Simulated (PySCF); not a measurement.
## Vertical excitation energies

BEt2F, C₄H₁₀BF.
SMILES: `CCB(F)CC`

Method: TDDFT PBE0/def2-SVPD, vertical, gas phase, core orbitals frozen in the response in PySCF. The structure is a single PBE0-D3(BJ)/def2-SVP conformer in the gas phase; no vibrational or solvent corrections.

Q: Predict the UV-vis stick spectrum at this level.

A: 

```json
{"state": "S1", "E (eV)": "6.11", "E (hartree)": "0.2247", "f": "0.0012", "|μ| (D)": "0.22", "main configurations (H = HOMO, L = LUMO)": "H→L (97%)"}
{"state": "S2", "E (eV)": "7.49", "E (hartree)": "0.2751", "f": "0.0060", "|μ| (D)": "0.46", "main configurations (H = HOMO, L = LUMO)": "H→L+1 (98%)"}
{"state": "S3", "E (eV)": "7.88", "E (hartree)": "0.2894", "f": "0.012", "|μ| (D)": "0.65", "main configurations (H = HOMO, L = LUMO)": "H-1→L (97%)"}
{"state": "S4", "E (eV)": "7.97", "E (hartree)": "0.2929", "f": "0.0026", "|μ| (D)": "0.29", "main configurations (H = HOMO, L = LUMO)": "H-2→L (97%)"}
{"state": "S5", "E (eV)": "8.40", "E (hartree)": "0.3088", "f": "0.0072", "|μ| (D)": "0.48", "main configurations (H = HOMO, L = LUMO)": "H-3→L (96%)"}
{"state": "S6", "E (eV)": "8.46", "E (hartree)": "0.3109", "f": "0.0020", "|μ| (D)": "0.25", "main configurations (H = HOMO, L = LUMO)": "H→L+2 (96%)"}
{"state": "S7", "E (eV)": "8.63", "E (hartree)": "0.3171", "f": "0.013", "|μ| (D)": "0.62", "main configurations (H = HOMO, L = LUMO)": "H→L+3 (71%), H→L+4 (14%), H-1→L+1 (9%)"}
{"state": "S8", "E (eV)": "8.68", "E (hartree)": "0.3191", "f": "0.014", "|μ| (D)": "0.64", "main configurations (H = HOMO, L = LUMO)": "H→L+4 (79%), H→L+3 (17%)"}
{"state": "S9", "E (eV)": "8.88", "E (hartree)": "0.3265", "f": "0.011", "|μ| (D)": "0.57", "main configurations (H = HOMO, L = LUMO)": "H-4→L (69%), H-1→L+1 (19%)"}
{"state": "S10", "E (eV)": "8.93", "E (hartree)": "0.3282", "f": "0.264", "|μ| (D)": "2.79", "main configurations (H = HOMO, L = LUMO)": "H-5→L (84%)"}
```

Triplets (Tamm–Dancoff): T1 5.59 eV, H→L (95%); T2 7.23 eV, H-1→L (66%), H→L+1 (17%), H-3→L (8%); T3 7.39 eV, H→L+1 (80%), H-1→L (15%); T4 7.80 eV, H-2→L (95%).

The lowest singlet comes at 203 nm (590 kJ/mol) in the ultraviolet; it is very weak; its leading configuration is HOMO→LUMO (97%). The most intense listed level is S10 at 8.93 eV (139 nm, f = 0.264), 2.82 eV above S1. It is the last of those listed, so stronger ones may follow. Löwdin shares by element: HOMO carbon 39% or more, boron 21%, fluorine 12% (atoms not listed hold the other 28%); LUMO boron 35%, carbon 19% or more, fluorine 13% (atoms not listed hold the other 33%). Orbital energies (eV): HOMO-3 -10.00, HOMO-2 -9.64, HOMO-1 -9.51, HOMO -8.11, LUMO -0.24, LUMO+1 0.51, LUMO+2 1.45. Of the 10 states listed, 5 reach f = 0.01 and none stays under 0.0005. The oscillator strengths of these states sum to 0.333; summed over the whole spectrum of an exact calculation they would give the number of electrons, 48 (Thomas–Reiche–Kuhn). Singlets were solved by full linear response, triplets in the Tamm–Dancoff approximation.

Time and hardware: the TDDFT PBE0/def2-SVPD run behind this (16 atoms in its input) needed 54 s of wall time on one thread of Arm Neoverse N1, with a peak memory of 0.9 GiB. The host was shared with other jobs.
